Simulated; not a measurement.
Numerical settings for neutral radium, [Rn] 7s2. Calculated with a radial shooting solver on a logarithmic mesh with Libxc functionals: scalar-relativistic Kohn-Sham, PBE, spin-polarised, spherical densities, finite nucleus; Fermi nuclear charge, rms radius 5.7211 fm. The defaults (mesh step 0.008 in ln r, mesh end at 40 bohr or more with all orbitals vanishing there, Anderson mixing 0.5 over 9 steps, residual threshold near 1e-9 with the energy settled to 1e-9 hartree or 1e-11 of itself, here a cap of 89 iterations) give E = -24962.949 hartree and 7s at -3.280 eV in 15 iterations. Run on one thread of a shared host, so times are rough (Intel(R) Xeon(R) 6975P-C): 0.25 s of CPU time, 0.25 s wall, 15 iterations on 2440 mesh points. Changes against that run (0 stands for a change within the tolerance of the run):

| setting | iterations | converged | E (mhartree) | e(7s) (meV) | CPU (s) |
|---|---|---|---|---|---|
| mesh step in ln r 0.12 | 4 | no | diverged | - | 0.01 |
| mesh step in ln r 0.08 | 2 | no | diverged | - | 0.02 |
| mesh step in ln r 0.05 | 14 | yes | +0.238 | 0 | 0.05 |
| mesh end (bohr) 1 | 14 | level above zero | +5.84e+05 | +2.26e+06 | 0.2 |
| mesh end (bohr) 8 | 15 | yes | +32.9 | +971 | 0.25 |
| residual threshold 0.001 | 10 | yes | 0 | +0.0274 | 0.24 |
| residual threshold 1e-05 | 10 | yes | 0 | +0.0274 | 0.24 |
| mixing 1.5 | 15 | yes | 0 | 0 | 0.35 |
| linear mixing, mixing 0.5 | 30 | yes | 0 | 0 | 0.47 |
| linear mixing, mixing 0.05 | 89 | no | -9.32 | -19.1 | 1.6 |
| mixing history 3 | 16 | yes | 0 | 0 | 0.37 |
| iteration cap 5 | 5 | no | +2.57 | +27.8 | 0.14 |

Settled on a wrong energy, with an occupied level pushed above zero by the early mesh end: mesh end (bohr) 1 (+584 hartree). Apart from these: settings that end as converged yet miss the energy by more than 1 mhartree: mesh end (bohr) 8 (+0.0329 hartree). A mesh that ends early acts as a hard wall.
